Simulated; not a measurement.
Results of a calculation; reference values are marked as such.
Charge is removed step by step from the 7s1/2 level of Lr, starting from [Rn] 5f14 7s2 7p1. Code: a radial shooting solver on a logarithmic mesh with Libxc functionals. Model: Dirac Kohn-Sham, PBE, spin-unpolarised, spherical densities, finite nucleus; open shells fill j = l - 1/2 first; Fermi nuclear charge, rms radius 5.95 fm (estimated from 0.836 A^(1/3) + 0.57 fm).

| removed (e) | E - E(0) (eV) | eigenvalue (eV) | E minus straight line (eV) |
|---|---|---|---|
| 0 | 0.000 | -6.075 | 0.000 |
| 0.1 | 0.636 | -6.640 | -0.268 |
| 0.2 | 1.328 | -7.215 | -0.478 |
| 0.3 | 2.079 | -7.800 | -0.631 |
| 0.4 | 2.889 | -8.395 | -0.724 |
| 0.5 | 3.758 | -8.998 | -0.758 |
| 0.6 | 4.689 | -9.610 | -0.731 |
| 0.7 | 5.680 | -10.229 | -0.642 |
| 0.8 | 6.735 | -10.855 | -0.492 |
| 0.9 | 7.852 | -11.489 | -0.278 |
| 1 | 9.033 | -12.130 | 0.000 |

Removing the whole electron costs 9.033 eV by Delta-SCF, against 6.075 eV from minus the eigenvalue at the starting occupation. Slater's transition state (half an electron removed) gives 8.998 eV. Integrating minus the eigenvalue over the occupation (Janak's theorem) gives 9.033 eV. The mean slope of the eigenvalue, de/dn, is 6.05 eV per electron.

Run times: 11 timed runs behind this needed 0.23 to 0.24 s of wall time each (median 0.23 s), on one thread (processor not recorded).
